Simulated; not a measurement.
Reactions of CH₄F₃NSi, SMILES `CN[Si](F)(F)F`.

Computed with an electronic-structure code on PBE0-D4/def2-TZVP structures; ΔE is electronic, products minus reactants. CBS: MP2 limit from def2 TZ/QZ plus the TZ coupled-cluster correction, frozen cores. This one scheme is used for every species, atoms too. DFT in def2-TZVPP. No spin–orbit coupling; open shells (•) take unrestricted orbitals. Spin–orbit coupling would lower the free atoms: a little for C, F, Si. Each species was taken in one conformer, which may not be the lowest.

```csv
reaction,CCSD(T)/CBS(def2) (eV)
`CN[Si](F)(F)F` + `[SiH3]`• → `C[N][Si](F)(F)F`• + SiH₄,?
`CN[Si](F)(F)F` + CH₃OH → `CO[Si](F)(F)F` + CH₃NH₂,?
`CN[Si](F)(F)F` → C• + 3 F• + 4 H• + N• + Si•,43.30
`CN[Si](F)(F)F` → `[CH2]` (triplet) + `N[Si](F)(F)F`,4.09
`CN[Si](F)(F)F` → `[CH3]`• + `[NH][Si](F)(F)F`•,4.38
`CN[Si](F)(F)F` → `F[SiH](F)F` + `C=N`,?
`CN[Si](F)(F)F` + `N=C=O` → `O=C=N[Si](F)(F)F` + CH₃NH₂,-0.22
`CN[Si](F)(F)F` + `C[NH][AlH][NH2]` → `C[N](C)[AlH][NH2]` + `N[Si](F)(F)F`,-0.12
`CN[Si](F)(F)F` → H• + `C[N][Si](F)(F)F`•,5.06
`CN[Si](F)(F)F` + `O[Si](Cl)(Cl)Cl` → `F[Si](F)(F)O[Si](Cl)(Cl)Cl` + CH₃NH₂,-0.50
```

Question: Fill in the missing values. (An estimate is asked.)

Answer: Computed: `CN[Si](F)(F)F` + `[SiH3]`• → `C[N][Si](F)(F)F`• + SiH₄: +0.84 eV; `CN[Si](F)(F)F` + CH₃OH → `CO[Si](F)(F)F` + CH₃NH₂: -0.41 eV; `CN[Si](F)(F)F` → `F[SiH](F)F` + `C=N`: +2.04 eV.

Largest T1 diagnostic: 0.018, for `N=C=O`.

Wall-clock times of runs on species here: PBE0-D4/def2-TZVP vibrational analysis (19 runs), 1.9 s to 7.9 min each. They ran on 2 to 4 threads of various AMD EPYC, Arm Neoverse and Intel Xeon processors (where recorded), plus one NVIDIA H100 GPU for one of the runs. Some shared hosts and GPUs; development build.
